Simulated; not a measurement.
Results of a calculation; reference values are marked as such.
All-electron atom: Mg I in [Ne] 3s2.

Code: a radial shooting solver on a logarithmic mesh with Libxc functionals. Model: scalar-relativistic Kohn-Sham, PBE, spin-polarised, spherical densities, point nucleus.

Energy parts (eV):
total: -5449.892
kinetic: 5456.198
electron-nucleus: -13072.021
Hartree: 2610.482
exchange-correlation: -444.550

Orbitals (lengths in bohr, moments of r in powers of bohr; r(90%) holds 90 % of the orbital's charge):
orbital  occ.  eigenvalue (eV)     <r>    <r^2>   <1/r>  r(90%)
1s          2        -1259.651  0.1306  0.02300   11.63   0.234
2s          2         -79.8455  0.6972   0.5856   2.100    1.11
2p          6         -46.6138  0.6894   0.6113   1.955    1.18
3s          2          -4.7055   3.150    11.65  0.4217    4.87

The highest occupied level is 3s at -4.705 eV. Summed over all electrons, <r^2> = 28.19 bohr^2, which gives a Langevin (diamagnetic) susceptibility term of -22.3 x 10^-6 cm^3/mol. The density falls to 0.001 e/bohr^3 at r = 4.52 bohr.

The calculation behind this took 0.15 s of wall time on one thread (processor not recorded).
